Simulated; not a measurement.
`CC([SiH3])=S` and `CNC(C)=S` differ in one atom or group.

PBE0-D4/def2-TZVP geometries, multiplicity 1.

| property | `CC([SiH3])=S` |
| --- | --- |
| size of the dipole moment (ωB97M-V/def2-TZVPP) / D | 2.06 |
| size of the dipole moment (PBE/def2-TZVPP) / D | 2.02 |
| HOMO energy (B3LYP/def2-TZVPP) / eV | -6.16 |
| HOMO energy (PBE0/def2-TZVPP) / eV | -6.39 |
| HOMO energy (PBE/def2-TZVPP) / eV | -5.21 |
| HOMO–LUMO gap (B3LYP/def2-TZVPP) / eV | 3.49 |

Task: Give the same properties after the change, and the shifts. (Estimate.)

Result: Computed: 
```tsv
property	`CNC(C)=S`	shift
size of the dipole moment (ωB97M-V/def2-TZVPP) / D	4.97	2.91
size of the dipole moment (PBE/def2-TZVPP) / D	4.86	2.84
HOMO energy (B3LYP/def2-TZVPP) / eV	-5.66	0.50
HOMO energy (PBE0/def2-TZVPP) / eV	-5.90	0.49
HOMO energy (PBE/def2-TZVPP) / eV	-4.71	0.50
HOMO–LUMO gap (B3LYP/def2-TZVPP) / eV	4.78	1.29
```

With PBE0 the HOMO rises by 0.49 eV and the LUMO rises by 1.82 eV, so the gap widens by about 1.33 eV. PBE moves the HOMO by 0.50 eV and ωB97M-V by 0.46 eV. Dipoles are sizes alone; their direction can turn.

B3LYP here is the variant with VWN-RPA as its local correlation; programs differ in this.

Positive LUMOs are unbound, so they and the gaps depend on the basis.

Wall times of runs on species here (10 to 12 atoms): PBE0-D4/def2-TZVPP single point (2 runs), 3.3 to 7 s each on 2 to 4 threads; PBE0-D4/def2-TZVP vibrational analysis, 3.8 min on 2 threads. They ran on Arm Neoverse V1 or Intel Xeon Platinum 8259CL. The hosts were shared, so the times are rough. The program was a development build.
